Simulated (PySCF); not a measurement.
**Substituent chemical shifts**

Parent skeleton `[CH3:1][CH2:2][CH2:3][SiH:4]([F:5])[F:6]`; one hydrogen on atom 2 is replaced by X. Hydrogens on one atom are averaged.

Computational details: structure optimised with GFN2-xTB, shielding tensors at PBE0/pcSseg-1 (GIAO), in PySCF 2.14 (equivalent nuclei averaged, no relativistic terms, a single conformation, isolated molecule).

δ = σ(ref) − σ, references computed at the same level: ¹³C (σref 186.93) and ²⁹Si (σref 349.16) and ¹H (σref 31.72) vs TMS; ¹⁹F (σref 170.95) vs CFCl3.

Parent (X = H): C1 20.4, C2 17.9, C3 22.3, Si4 -2.9, F5 -158.7, F6 -158.7, H(C1) 1.12, H(C2) 1.34, H(C3) 0.87 ppm. Effects are Δδ = δ(X) − δ(H), positive for deshielding.

(1) Order these by the shift of H(C1), most shielded first.
A. X = CHF2
B. X = C2H5
C. X = iPr
D. X = CHCl2

(2) Order these by the shift of F6, most shielded first.
A. X = C(S)CH3
B. X = CH2F
C. X = COCH3
D. X = isopropenyl
E. X = CHF2
F. X = iPr

(3) Order these by the shift of C3, most shielded first.
A. X = C2H5
B. X = CH2F
C. X = COCH3
D. X = C(S)CH3
E. X = CHF2

Answers

(1) C (-0.32 ppm), B (-0.11 ppm), A (+0.03 ppm), D (+0.22 ppm).

(2) C (-19.3 ppm), E (-7.0 ppm), D (+2.5 ppm), F (+4.3 ppm), A (+7.8 ppm), B (+10.2 ppm).

(3) E (-4.0 ppm), C (+0.6 ppm), D (+2.5 ppm), B (+4.6 ppm), A (+7.7 ppm).

Unscaled 19F shifts against computed CFCl3 carry errors that often reach 10 to 50 ppm.

Timing: 10 timed runs behind this (PBE0/pcSseg-1 NMR shielding; inputs of 14 to 23 atoms) took 27 to 97 s of wall time each (median 63 s), on one thread of various Arm Neoverse and Intel Xeon processors. The hosts were shared, so the times are rough.
